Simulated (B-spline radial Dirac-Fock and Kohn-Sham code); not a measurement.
## Form factor and incoherent scattering function of At⁷⁹⁺

System: the At⁷⁹⁺ ion, [He] 2s2 2p2.

Method: Dirac-Fock densities. Computed with an atomic code on a B-spline grid. f₀ is the Fourier transform of the spherical electron density, S the Waller-Hartree incoherent function, and s = sin θ/λ. The electron scattering factor follows from the Mott-Bethe formula f_e = 0.023934 Å⁻¹·(Z − f₀)/s².

| s (Å⁻¹) | f₀ | S | f_e (Å) |
| --- | --- | --- | --- |
| 0 | 6.000 | 0.000 | – |
| 0.05 | 6.000 | 0.000 | 756.317 |
| 0.1 | 5.999 | 0.002 | 189.082 |
| 0.15 | 5.997 | 0.004 | 84.038 |
| 0.2 | 5.995 | 0.008 | 47.273 |
| 0.25 | 5.992 | 0.012 | 30.256 |
| 0.3 | 5.988 | 0.017 | 21.012 |
| 0.35 | 5.984 | 0.023 | 15.438 |
| 0.4 | 5.980 | 0.030 | 11.820 |
| 0.45 | 5.974 | 0.038 | 9.340 |
| 0.5 | 5.968 | 0.047 | 7.566 |
| 0.6 | 5.954 | 0.068 | 5.255 |
| 0.7 | 5.938 | 0.092 | 3.862 |
| 0.8 | 5.919 | 0.120 | 2.957 |
| 0.9 | 5.898 | 0.151 | 2.337 |
| 1 | 5.874 | 0.185 | 1.894 |
| 1.1 | 5.848 | 0.223 | 1.566 |
| 1.2 | 5.820 | 0.264 | 1.316 |
| 1.4 | 5.757 | 0.355 | 0.968 |
| 1.6 | 5.685 | 0.457 | 0.742 |
| 1.8 | 5.606 | 0.569 | 0.586 |
| 2 | 5.520 | 0.689 | 0.476 |
| 2.5 | 5.276 | 1.021 | 0.305 |
| 3 | 5.001 | 1.381 | 0.213 |
| 3.5 | 4.705 | 1.750 | 0.157 |
| 4 | 4.399 | 2.113 | 0.121 |
| 5 | 3.791 | 2.775 | 0.078 |
| 6 | 3.234 | 3.314 | 0.054 |

f₀ starts at the number of electrons, 6. The sum of ⟨r²⟩ over the electrons is 0.01739 bohr². For an ion f_e diverges as s goes to zero, because of the net charge.
